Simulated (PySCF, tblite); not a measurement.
Isomers of C7H14P2. Computed with GFN2-xTB (tblite): harmonic, unscaled wavenumbers at the GFN2-xTB geometry, gas phase. Against measured fundamentals such values can be off by several per cent, at times by over 20. Modes of hydrogen on phosphorus can be 10 to 20 % off. One conformer each.

Electronic energies: PBE0/pcSseg-1 single points on the GFN2-xTB geometries (PySCF, gas phase).

| SMILES | electronic energy, lowest = 0 (kJ/mol) |
| --- | --- |
| CC#CP(C)CP(C)C | 152.6 |
| C=CP1(=C)CCPCC1 | 230.0 |
| C1CP(C2CC2)CCP1 | 80.9 |
| CC1=CP(P(C)C)CC1 | 0.0 |
| CC(C)C1=CCP(P)C1 | 36.6 |
| CCP(P)C1=CCCC1 | 49.5 |

How do GFN2-xTB zero-point energies change the relative energies?

```
          SMILES  ZPE (kJ/mol)  of it from modes above 1550 cm⁻¹  electronic (kJ/mol)  with ZPE, lowest = 0 (kJ/mol)  lowest mode (cm⁻¹)  rings
CC1=CP(P(C)C)CC1         499.0                             260.9                  0.0                            0.0                  38      1
CC(C)C1=CCP(P)C1         494.9                             252.5                 36.6                           32.5                  38      1
  CCP(P)C1=CCCC1         496.1                             252.0                 49.5                           46.6                  36      1
 C1CP(C2CC2)CCP1         500.2                             245.0                 80.9                           82.0                  40      2
  CC#CP(C)CP(C)C         484.9                             264.1                152.6                          138.5                  9i      0
 C=CP1(=C)CCPCC1         485.2                             253.8                230.0                          216.1                  73      1
```

The zero-point energies span 15.3 kJ/mol, from `CC#CP(C)CP(C)C` to `C1CP(C2CC2)CCP1`. Slightly imaginary modes are left out of the zero-point energy: `CC#CP(C)CP(C)C` 8.7i cm⁻¹. The order is unchanged.

And how do the electronic energies of GFN2-xTB itself compare?

`CC1=CP(P(C)C)CC1` 13.8; `CC(C)C1=CCP(P)C1` 0.0; `CCP(P)C1=CCCC1` 22.4; `C1CP(C2CC2)CCP1` 88.6; `CC#CP(C)CP(C)C` 196.4; `C=CP1(=C)CCPCC1` 255.7 kJ/mol, lowest = 0. Against the energies above, taken from the same isomer `CC1=CP(P(C)C)CC1`, the largest difference is 50.4 kJ/mol.

What do entropy and thermal enthalpy add at 298.15 K and 1 bar (rigid rotor, harmonic oscillator, one conformer each)?

```json
{"SMILES": "CC1=CP(P(C)C)CC1", "point group": "C1", "symmetry number": "1", "S (J/(mol K))": "457.9", "H − H(0) (kJ/mol)": "34.92", "ZPE + H − H(0) − TS (kJ/mol)": "397.4"}
{"SMILES": "CC(C)C1=CCP(P)C1", "point group": "C1", "symmetry number": "1", "S (J/(mol K))": "444.8", "H − H(0) (kJ/mol)": "33.10", "ZPE + H − H(0) − TS (kJ/mol)": "395.4"}
{"SMILES": "CCP(P)C1=CCCC1", "point group": "C1", "symmetry number": "1", "S (J/(mol K))": "454.8", "H − H(0) (kJ/mol)": "33.66", "ZPE + H − H(0) − TS (kJ/mol)": "394.2"}
{"SMILES": "C1CP(C2CC2)CCP1", "point group": "Cs", "symmetry number": "1", "S (J/(mol K))": "420.7", "H − H(0) (kJ/mol)": "29.85", "ZPE + H − H(0) − TS (kJ/mol)": "404.6"}
{"SMILES": "C=CP1(=C)CCPCC1", "point group": "C1", "symmetry number": "1", "S (J/(mol K))": "428.5", "H − H(0) (kJ/mol)": "32.40", "ZPE + H − H(0) − TS (kJ/mol)": "389.8"}
```

Not tabulated: `CC#CP(C)CP(C)C` (lowest mode only 9i cm⁻¹).

Wall-clock times with 23 atoms in the input, where recorded: PBE0/pcSseg-1 NMR shielding in PySCF (6 runs), 49 s to 3.8 min each. They ran on one thread of various Arm Neoverse and Intel Xeon processors (where recorded). Some hosts were shared with other jobs, which can slow a run.
